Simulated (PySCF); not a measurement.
## Where the electron goes

Compound: C₅H₉ClSi₂.
SMILES with atom numbers: `[CH3:1][C:2]#[C:3][SiH2:4]/[C:5]([Cl:6])=[CH:7]/[SiH3:8]` (hydrogens: H9, H10, H11 on C1; H12, H13 on Si4; H14 on C7; H15, H16, H17 on Si8)

Theory: TDDFT CAM-B3LYP/def2-SVPD, vertical, gas phase, core orbitals frozen in the response (PySCF). The structure is a single PBE0-D3(BJ)/def2-SVP conformer in the gas phase; no vibrational or solvent corrections. Torsions of this conformer, `[CH3:1][C:2]#[C:3][SiH2:4]/[C:5]([Cl:6])=[CH:7]/[SiH3:8]`: C3–Si4–C5–Cl6 -179°.

Frontier orbitals with the atoms that hold most of them (Löwdin shares over 4%, at most four atoms; ? is withheld):

```csv
orbital,ε (eV),atoms
HOMO-3,-10.05,"Cl6 32%, C5 14%, C7 10%, Si4 9%"
HOMO-2,-9.30,"C3 34%, C2 31%, Cl6 7%, C1 6%"
HOMO-1,-9.28,"C3 38%, C2 35%, Si4 8%, C1 7%"
HOMO,?,"C7 29%, Cl6 28%, C5 27%, Si8 5%"
LUMO,-0.07,?
LUMO+1,0.79,"Si4 19%, C3 18%, C2 18%, Cl6 14%"
LUMO+2,0.90,"C1 16%, C2 13%, Si4 13%, Si8 12%"
```

Question: Which atoms hold the LUMO, and with what shares?

Answer: C7 (bonded to C, Si and H) 30%; C5 (bonded to C, Cl and Si) 28%; Si8 (bonded to C and 3 H) 13%; Si4 (bonded to 2 C and 2 H) 7%. By element: carbon 58% or more, silicon 20%.

Question: What is the HOMO energy, and the HOMO–LUMO gap?

Answer: ε(HOMO) = -8.92 eV; the gap is 8.86 eV (0.3254 hartree).

Question: The HOMO–LUMO gap is 8.86 eV. Where does the response calculation put the lowest singlet, and from which orbitals?

Answer: S1 is at 5.84 eV (f = 0.0000), 3.01 eV below the gap, made of HOMO-1→LUMO+1 (62%), HOMO-2→LUMO+4 (13%). Its leading pair isn't HOMO and LUMO; the energies of that pair differ by 10.07 eV. Without the coupling terms of the response equations the lowest excitation would equal the gap.

Next come S2 at 5.98 eV (f 0.0093), HOMO-3→LUMO (39%), HOMO-2→LUMO (39%), HOMO-1→LUMO+1 (9%); S3 at 6.01 eV (f 0.274), HOMO→LUMO (90%); S4 at 6.12 eV (f 0.0040), HOMO-2→LUMO+1 (38%), HOMO-1→LUMO+4 (38%); S5 at 6.18 eV (f 0.0001), HOMO-2→LUMO+4 (61%), HOMO-3→LUMO (15%), HOMO-1→LUMO+1 (11%).

Löwdin shares depend on the basis, the more so with diffuse functions.

On Arm Neoverse V2, one thread, shared host with 96 logical CPUs at a one-minute load of 79, this took 8.0 min and 1.5 GiB of memory at its peak.
